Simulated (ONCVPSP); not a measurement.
# Logarithmic derivatives: nitrogen (N), ONCV

```json
{"Element": "N (Z = 7)", "Generator": "ONCVPSP 4.0.1", "Type": "optimised norm-conserving Vanderbilt (ONCV)", "Functional": "PBE", "Relativity": "scalar-relativistic", "Frozen core": "[He]", "Valence charge": "5", "Reference configuration": "2s2 2p3", "Partial waves": "2s: rc 0.80 bohr, ncon 4, nbas 9, qcut 6.3 1/bohr, local; 2p: rc 1.65 bohr, ncon 4, nbas 7, qcut 9.2 1/bohr, 1 projector; d scattering state at 0.15 Ha: rc 1.50 bohr, ncon 4, nbas 7, qcut 6.5 1/bohr, 2 projectors, debl 2.2 Ha", "Local potential": "the s channel", "Core correction": "Teter function fitted to the true core (icmod 2), fcfact 0.4"}
```

The phase is arctan(r·R′/R) of the radial function R(r), unwrapped; energies in Ha, scanned from -2 to 5 Ha. A pole is an energy at which the radial function vanishes at the test radius. The pseudo phase is shifted by a multiple of π to meet the all-electron one at the reference energy, and phase errors are pseudo minus all-electron; the curves can meet again beyond the range given. Levels narrower than the energy grid can be missing from the lists of poles.

```json
{"channel": "s", "radius (bohr)": "0.81", "reference energy (Ha)": "-0.68", "poles, all-electron": "none", "poles, pseudo": "none", "unbroken range about the reference energy with phases within 0.05 rad": "the whole range", "phase error 1 Ha above the reference energy (rad)": "-0.003"}
{"channel": "p", "radius (bohr)": "1.68", "reference energy (Ha)": "-0.26", "poles, all-electron": "0.44", "poles, pseudo": "0.45", "unbroken range about the reference energy with phases within 0.05 rad": "below 1.6", "phase error 1 Ha above the reference energy (rad)": "+0.008"}
{"channel": "d", "radius (bohr)": "1.52", "reference energy (Ha)": "0.15", "poles, all-electron": "4.69", "poles, pseudo": "4.69", "unbroken range about the reference energy with phases within 0.05 rad": "the whole range", "phase error 1 Ha above the reference energy (rad)": "+0.000"}
```

Phases in the s channel:

| E (Ha) | all-electron | pseudo |
| --- | --- | --- |
| -1.98 | 0.075 | 0.070 |
| -1.80 | 0.009 | 0.004 |
| -1.62 | -0.060 | -0.063 |
| -1.44 | -0.129 | -0.131 |
| -1.26 | -0.198 | -0.199 |
| -1.08 | -0.266 | -0.267 |
| -0.90 | -0.334 | -0.334 |
| -0.72 | -0.400 | -0.400 |
| -0.54 | -0.464 | -0.464 |
| -0.36 | -0.525 | -0.525 |
| -0.18 | -0.584 | -0.585 |
| 0.00 | -0.640 | -0.641 |
| 0.18 | -0.692 | -0.694 |
| 0.36 | -0.742 | -0.745 |
| 0.54 | -0.789 | -0.793 |
| 0.72 | -0.833 | -0.837 |
| 0.90 | -0.874 | -0.879 |
| 1.08 | -0.912 | -0.919 |
| 1.26 | -0.948 | -0.956 |
| 1.44 | -0.982 | -0.991 |
| 1.62 | -1.013 | -1.023 |
| 1.80 | -1.042 | -1.054 |
| 1.98 | -1.070 | -1.082 |
| 2.16 | -1.096 | -1.109 |
| 2.34 | -1.120 | -1.135 |
| 2.52 | -1.143 | -1.159 |
| 2.70 | -1.165 | -1.181 |
| 2.88 | -1.185 | -1.203 |
| 3.06 | -1.204 | -1.223 |
| 3.24 | -1.222 | -1.242 |
| 3.42 | -1.240 | -1.260 |
| 3.60 | -1.256 | -1.278 |
| 3.78 | -1.271 | -1.294 |
| 3.96 | -1.286 | -1.310 |
| 4.14 | -1.300 | -1.325 |
| 4.32 | -1.313 | -1.339 |
| 4.50 | -1.326 | -1.353 |
| 4.68 | -1.338 | -1.366 |
| 4.86 | -1.350 | -1.379 |

Time and hardware: the ONCVPSP run behind this took 1.7 s on one thread (processor not recorded).
